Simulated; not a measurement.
Cost and result up the ladder for InCl2(CCH) (C2HCl2In) (6 atoms). Charge 0, multiplicity 1. Geometry: r2SCAN-D4/def2-SVP.

```xyz
6

In    0.900   -0.659   -0.442
Cl    0.719   -1.853   -2.435
Cl    2.972   -0.848    0.610
C    -0.649    0.475    0.327
C    -1.567    1.147    0.772
H    -2.375    1.738    1.168
```

The program on 4 threads of Arm Neoverse V2 on a shared host. Times are rough, and most runs start from the orbitals of an earlier one. ωB97M-V/def2-TZVP serves as the yardstick here, not as an exact answer. Differences are given only for rows in sets of like size (and for xTB, whose basis is part of the method), since another set adds its own error. Binding counts from free atoms at the same level (In doublet, Cl doublet, C triplet, H doublet; other spins of the atoms weren't run), without zero-point energy or a counterpoise term.

In the def2 sets In takes a core potential; there is no spin–orbit coupling. B3LYP takes the VWN-RPA correlation. HSE06 is defined as in plane-wave codes, on full-range PBE exchange. Correlated methods freeze 16 core orbitals; core or outer-core shells of In are correlated, in sets that lack core-valence functions.

Correlated methods converge slowly with the basis.

```tsv
level	functions	wall time
PBE-D4/def2-SVP	95	0.75 s
LDA (SPW92)/def2-TZVP	192	0.95 s
PBE0-D4/def2-SVP	95	1.1 s
BLYP-D4/def2-TZVP	192	1.6 s
revPBE-D4/def2-TZVP (with forces)	192	2 s
PBE-D4/def2-TZVP	192	2 s
MP2/def2-TZVP	192	2 s
PBE0-D4/def2-TZVP	192	2.4 s
B3LYP-D4/def2-TZVP	192	2.4 s
HSE06-D4/def2-TZVP	192	2.5 s
CAM-B3LYP-D4/def2-TZVP	192	2.6 s
r2SCAN-D4/def2-TZVP	192	3.7 s
ωB97M-V/def2-TZVP	192	7 s
CCSD(T)/def2-TZVPP	210	87 s
```

Problem. Estimate what each level gives for the binding energy per atom (eV).

Solution. 
```tsv
level	binding energy per atom (eV)	difference from ωB97M-V/def2-TZVP (eV)
PBE-D4/def2-SVP	3.83	–
LDA (SPW92)/def2-TZVP	4.29	0.56
PBE0-D4/def2-SVP	3.74	–
BLYP-D4/def2-TZVP	3.65	-0.08
revPBE-D4/def2-TZVP (with forces)	3.69	-0.04
PBE-D4/def2-TZVP	3.82	0.09
MP2/def2-TZVP	3.76	0.03
PBE0-D4/def2-TZVP	3.73	0.00
B3LYP-D4/def2-TZVP	3.64	-0.09
HSE06-D4/def2-TZVP	3.74	0.01
CAM-B3LYP-D4/def2-TZVP	3.67	-0.07
r2SCAN-D4/def2-TZVP	3.73	0.00
ωB97M-V/def2-TZVP	3.73	0.00
CCSD(T)/def2-TZVPP	3.62	-0.11
```
